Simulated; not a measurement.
Reaction (substitution at a C–N bond): `CNC([SiH3])S` + `[SH][Ti]([Cl])([Cl])[Cl]` → `C[S][Ti]([Cl])([Cl])[Cl]` + `NC([SiH3])S`

Calculated with an electronic-structure code (gas phase, PBE0-D4/def2-TZVP geometries, no zero-point term in ΔE). CCSD(T)/CBS adds triple-zeta CCSD(T) − MP2 to the extrapolated MP2 energy (def2 sets, frozen cores). For Ti outer-core shells are correlated without core-valence functions, which leaves a few kJ/mol of doubt a bond. Scalar relativity is left out up to krypton. Each species was taken in one conformer, which may not be the lowest.

```
             level  ΔE (kcal/mol)
SCS-MP2/def2-TZVPP           -5.8
     MP2/CBS(def2)           -7.2
```

Question: What does CCSD(T)/CBS give? (Best estimate.)

Answer: The calculation gave: -6.1 kcal/mol. The listed levels differ from it by 0.3, -1.1 kcal/mol.

Largest T1 diagnostic among the species: 0.026, so the coupled-cluster value is less sure than usual.

In def2-TZVPP, CCSD(T) changes the Hartree–Fock value by −1.0 kcal/mol (the triples alone add −0.6 kcal/mol) and MP2 changes it by −2.1 kcal/mol.

CCSD(T)/CBS has its own doubt, a few kJ/mol and more with outer-core shells, so smaller differences from it don't rank the levels.

Wall times of runs on species here (6 to 14 atoms): PBE0-D4/def2-TZVPP single point (4 runs), 4.5 to 8.6 s each; CCSD(T)/def2-TZVPP single point (4 runs), 2.4 to 16 min each. They ran on 4 to 8 threads of various Arm Neoverse processors (where recorded). Some hosts were shared with other jobs. The program was a development build.
